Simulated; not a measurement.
Results of a calculation; reference values are marked as such.
At, configuration [Hg] 6p4 7f1 (not the ground configuration).

Level of theory: Dirac Kohn-Sham, PBE, spin-unpolarised, spherical densities, point nucleus; open shells are shared between the two j in proportion to 2j + 1 (a radial shooting solver on a logarithmic mesh with Libxc functionals).

Energy parts (eV):
part                       energy
total                  -623882.59
kinetic                 736925.00
electron-nucleus      -1587171.43
Hartree                 237668.64
exchange-correlation    -11304.79

Orbitals (lengths in bohr, moments of r in powers of bohr; <r^-3> diverges for s and p1/2; r(max) is where P^2 peaks):
| orbital | occ. | eigenvalue (eV) | r(max) | <r> | <r^-3> | <r^4> |
|---|---|---|---|---|---|---|
| 1s1/2 | 2 | -95766.49 | 0.009289 | 0.01528 | - | 2.949e-07 |
| 2s1/2 | 2 | -17350.86 | 0.05453 | 0.06355 | - | 0.00004160 |
| 2p1/2 | 2 | -16682.43 | 0.03964 | 0.05196 | - | 0.00002434 |
| 2p3/2 | 4 | -14081.66 | 0.04771 | 0.06126 | 26570 | 0.00004102 |
| 3s1/2 | 2 | -4238.667 | 0.1535 | 0.1652 | - | 0.001493 |
| 3p1/2 | 2 | -3936.739 | 0.1428 | 0.1559 | - | 0.001286 |
| 3p3/2 | 4 | -3350.418 | 0.1590 | 0.1728 | 6369 | 0.001886 |
| 3d3/2 | 4 | -2860.533 | 0.1231 | 0.1498 | 1123 | 0.001222 |
| 3d5/2 | 6 | -2737.293 | 0.1275 | 0.1549 | 901.4 | 0.001368 |
| 4s1/2 | 2 | -1004.334 | 0.3439 | 0.3630 | - | 0.03192 |
| 4p1/2 | 2 | -871.9872 | 0.3409 | 0.3632 | - | 0.03331 |
| 4p3/2 | 4 | -725.5696 | 0.3733 | 0.3983 | 1601 | 0.04774 |
| 4d3/2 | 4 | -511.5445 | 0.3632 | 0.4000 | 258.9 | 0.05336 |
| 4d5/2 | 6 | -484.2523 | 0.3729 | 0.4110 | 202.8 | 0.05925 |
| 4f5/2 | 6 | -205.3871 | 0.3255 | 0.4149 | 46.52 | 0.07888 |
| 4f7/2 | 8 | -198.8936 | 0.3298 | 0.4208 | 43.93 | 0.08333 |
| 5s1/2 | 2 | -193.8567 | 0.7371 | 0.7893 | - | 0.6925 |
| 5p1/2 | 2 | -146.6335 | 0.7677 | 0.8348 | - | 0.8970 |
| 5p3/2 | 4 | -116.8202 | 0.8421 | 0.9204 | 322.4 | 1.332 |
| 5d3/2 | 4 | -49.7964 | 0.9499 | 1.101 | 38.06 | 3.114 |
| 5d5/2 | 6 | -45.8750 | 0.9778 | 1.138 | 29.18 | 3.575 |
| 6s1/2 | 2 | -26.8357 | 1.707 | 1.924 | - | 25.75 |
| 6p1/2 | 1.33333 | -16.0279 | 1.952 | 2.271 | - | 53.34 |
| 6p3/2 | 2.66667 | -12.6709 | 2.196 | 2.569 | 34.80 | 87.92 |
| 7f5/2 | 0.428571 | -0.2881 | 50.57 | 42.96 | 0.0009879 | 5816000 |
| 7f7/2 | 0.571429 | -0.2880 | 50.58 | 42.93 | 0.0009316 | 5810000 |

The highest occupied level is 7f7/2 at -0.288 eV. The density falls to 0.001 e/bohr^3 at r = 4.34 bohr.

Time and hardware: the run behind this needed 0.51 s (wall time) on one thread (processor not recorded).
